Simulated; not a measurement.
A set of 12 reactions (redistribution), with CCSD(T)/CBS values in kJ/mol:

| reaction | ΔE |
| --- | --- |
| `C[O][Ge]([CH3])([NH2])[F]` + `[NH2][GeH2][O][SiH](N)Cl` → `C[O][Ge]([CH3])([NH2])[Cl]` + `[NH2][GeH2][O][SiH](N)F` | -56.3 |
| `S[SiH2]BCl` + `[CH3][GaH][SiH3]` → `[SiH3]BCl` + `[CH3][GaH][SiH2]S` | 3.3 |
| `C[Si](N)(F)Cl` + `[CH3][Mo]([CH3])(=[O])=[O]` → `C[Si](C)(N)F` + `[CH3][Mo](=[O])(=[O])[Cl]` | -47.3 |
| `S[SiH](S)Cl` + `C=[N][AlH][SiH3]` → `C=N[SiH](S)S` + `[SiH3][AlH][Cl]` | -33.1 |
| `S[SiH]1CN1` + `C[N](C)[AlH][Cl]` → `Cl[SiH]1CN1` + `C[N](C)[AlH][SH]` | 22.2 |
| `O[SiH2]F` + `CN([SiH2]O)[SiH](F)F` → `CN([SiH2]O)[SiH](O)F` + `F[SiH2]F` | 5.5 |
| `BN[SiH2]Cl` + `[F][GeH2][O][GeH3]` → `B[O][GeH2][F]` + `Cl[SiH2][NH][GeH3]` | 17.3 |
| `[F][Sn]([F])([F])[SH]` + `[OH][Zr]([OH])([OH])[SH]` → `[OH][Sn]([F])([F])[F]` + `[OH][Zr]([OH])([SH])[SH]` | 73.4 |
| `C[SiH](C)[SiH2]Cl` + `C=NC[TeH]` → `C[SiH2][SiH2]Cl` + `C/C=N\C[TeH]` | 30.6 |
| `NB(S)Br` + `CC[SiH](N)[SiH3]` → `CCB(N)S` + `N[SiH]([SiH3])Br` | -44.5 |
| `[F][GeH]([F])[Cl]` + `[F][Ga]([F])[SH]` → `[F][GeH]([SH])[Cl]` + `[F][Ga]([F])[F]` | 40.8 |
| `[Br][Al]1[CH2][CH2]1` + `[Cl][SnH2][Cl]` → `[CH2]1[CH2][AlH]1` + `[Cl][SnH]([Cl])[Br]` | 55.2 |

Calculated with an electronic-structure code (gas phase, PBE0-D4/def2-TZVP geometries, no zero-point term in ΔE). CCSD(T)/CBS adds triple-zeta CCSD(T) − MP2 to the extrapolated MP2 energy (def2 sets, frozen cores). This one scheme is used for every species. DFT in def2-TZVPP. B3LYP here is the variant with VWN-RPA as its local correlation; programs differ in this. Elements past krypton have def2 core potentials. For Br, Ga, Ge, Mo, Sn, Te, Zr outer-core shells are correlated without core-valence functions, which leaves a few kJ/mol of doubt a bond. Scalar relativity is left out up to krypton. Each species was taken in one conformer, which may not be the lowest. Close contacts that the SMILES don't draw, and that count in the energies: S···Ga 2.84 Å in `[CH3][GaH][SiH2]S`.

(1) Give the mean, mean absolute and largest difference (level minus CCSD(T)/CBS, kJ/mol) for: r2SCAN-D4, B3LYP-D4, ωB97X-V, B2PLYP, PBE, PBE0, B3LYP, MP2/def2-TZVPP, SCS-MP2/def2-TZVPP, CCSD/def2-TZVPP, CCSD(T)/def2-TZVPP, MP2/def2-QZVPP, HF/CBS(def2), CCSD/CBS(def2). (Estimate.)

The largest T1 diagnostic in the set is 0.025, for `[CH3][Mo]([CH3])(=[O])=[O]` (customary mark 0.02).

CCSD(T)/CBS is a level of theory with its own doubt, and the functionals carry their triple-zeta basis error, so these figures describe this set and don't rank the functionals.

Answers

(1) The calculation gave: 
```json
{"level": "r2SCAN-D4", "mean": "1.1", "mean absolute": "2.2", "largest": "6.4"}
{"level": "B3LYP-D4", "mean": "1.1", "mean absolute": "1.7", "largest": "6.9"}
{"level": "ωB97X-V", "mean": "1.5", "mean absolute": "2.1", "largest": "5.5"}
{"level": "B2PLYP", "mean": "0.9", "mean absolute": "2.2", "largest": "-6.1"}
{"level": "PBE", "mean": "1.8", "mean absolute": "2.9", "largest": "10.4"}
{"level": "PBE0", "mean": "1.6", "mean absolute": "1.8", "largest": "5.1"}
{"level": "B3LYP", "mean": "2.3", "mean absolute": "2.9", "largest": "7.8"}
{"level": "MP2/def2-TZVPP", "mean": "-1.0", "mean absolute": "3.4", "largest": "-12.6"}
{"level": "SCS-MP2/def2-TZVPP", "mean": "-0.4", "mean absolute": "3.1", "largest": "-9.8"}
{"level": "CCSD/def2-TZVPP", "mean": "1.1", "mean absolute": "2.5", "largest": "11.2"}
{"level": "CCSD(T)/def2-TZVPP", "mean": "0.3", "mean absolute": "2.1", "largest": "10.5"}
{"level": "MP2/def2-QZVPP", "mean": "-1.4", "mean absolute": "2.3", "largest": "-12.8"}
{"level": "HF/CBS(def2)", "mean": "1.6", "mean absolute": "6.1", "largest": "19.1"}
{"level": "CCSD/CBS(def2)", "mean": "0.8", "mean absolute": "1.5", "largest": "4.1"}
```

Wall times of runs on species here (4 to 16 atoms): PBE0-D4/def2-TZVPP single point (48 runs), 0.6 to 21 s each on 2 to 4 threads, plus one NVIDIA H100 GPU for 9 of the runs; B3LYP-D4/def2-TZVPP single point (48 runs), 0.75 to 28 s each on 2 to 4 threads, plus one NVIDIA H100 GPU for 9 of the runs; wB97X-V/def2-TZVPP single point (48 runs), 1.4 to 32 s each on 2 to 4 threads, plus one NVIDIA H100 GPU for 9 of the runs; CCSD(T)/def2-QZVPP single point (5 runs), 5.5 to 33 s each on 2 to 4 threads, plus one NVIDIA H100 GPU for 4 of the runs; PBE0-D4/def2-TZVP relaxation (48 runs), 2.6 s to 3.9 min each on 2 to 4 threads, plus one NVIDIA H100 GPU for 10 of the runs; PBE0-D4/def2-TZVP vibrational analysis (34 runs), 4.1 s to 7.8 min each on 2 to 4 threads, plus one NVIDIA H100 GPU for 2 of the runs. They ran on various AMD EPYC, Arm Neoverse and Intel Xeon processors (where recorded). Some hosts and some GPUs were shared, so the times are rough. The program was a development build.
